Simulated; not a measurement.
Two isomers of C2H6SSi: A = `CC1[SiH2]S1`, B = `C[SiH]1CS1`.

Isolated molecules relaxed with PBE0-D4/def2-TZVP; ΔE leaves out vibrations. CCSD(T)/CBS adds triple-zeta CCSD(T) − MP2 to the extrapolated MP2 energy (def2 sets, frozen cores). Functionals use def2-TZVPP. B3LYP here is the variant with VWN-RPA as its local correlation; programs differ in this.

A:

Z-matrix (Å, degrees):
```
C
C 1 1.506
H 1 1.092 2 111.4
H 1 1.094 2 110.1 3 -120.0
H 1 1.093 2 111.3 3 120.3
Si 2 1.845 1 123.2 3 28.2
S 2 1.874 1 115.9 3 -51.7
H 2 1.088 1 114.1 3 179.1
H 6 1.480 2 118.3 1 -0.4
H 6 1.480 2 120.6 1 146.1
```

B:

```xyz
10

C     0.4559    0.2270    1.4985
Si   -0.0185    0.5930   -0.2577
C    -0.3454   -0.7666   -1.4516
S    -1.9246    0.0973   -0.9567
H     0.1113    1.0218    2.1639
H     0.0056   -0.7131    1.8214
H     1.5424    0.1518    1.5949
H     0.5912    1.8347   -0.7877
H    -0.1088   -0.6451   -2.5043
H    -0.3090   -1.8007   -1.1207
```

(1) Which isomer does CCSD(T)/CBS put lower? Give the gap. (An estimate is asked.)

(2) Give E(B) − E(A) in kcal/mol with B2PLYP, HF/def2-TZVPP, CCSD(T)/def2-SVP, r2SCAN-D4, B3LYP-D4, B3LYP, PBE-D4. (Best estimate.)

(3) Does the order hold for the free energy at 298.15 K (harmonic terms from PBE0-D4)? (Best estimate.)

Largest T1 diagnostic: 0.012.

## Answers

(1) Computed: B, by 10.7 kcal/mol.

(2) The calculation gave: B2PLYP -10.9, HF/def2-TZVPP -10.8, CCSD(T)/def2-SVP -6.5, r2SCAN-D4 -11.5, B3LYP-D4 -10.7, B3LYP -11.0, PBE-D4 -10.6. None reverses the order clearly.

(3) Computed: Yes: G(B) − G(A) = -10.6 kcal/mol.

Leaving LDA and LC-ωPBE aside and taking each functional with its dispersion term where it has one, the values, not all of them listed here, spread over 1.4 kcal/mol, from r2SCAN0-D4 to revPBE-D4. LDA lies +0.8 kcal/mol from PBE without D4. At CCSD(T), def2-SVP lies +4.2 kcal/mol from the extrapolated value and def2-TZVPP +0.2 kcal/mol.

Wall-clock times of runs on species here (10 atoms): revPBE-D4/def2-TZVPP single point (2 runs), 3.1 to 3.2 s each; CCSD(T)/def2-SVP single point (2 runs), 3.6 to 4.4 s each; PBE0-D4/def2-TZVPP single point (2 runs), 4.4 to 5.5 s each; r2SCAN-D4/def2-TZVPP single point (2 runs), 7.5 to 8 s each; PBE0-D4/def2-TZVP relaxation (2 runs), 35 to 38 s each; PBE0-D4/def2-TZVP vibrational analysis (2 runs), 3.2 to 3.3 min each. They ran on 2 threads of Arm Neoverse V1. The hosts were shared, so the times are rough. The program was a development build.
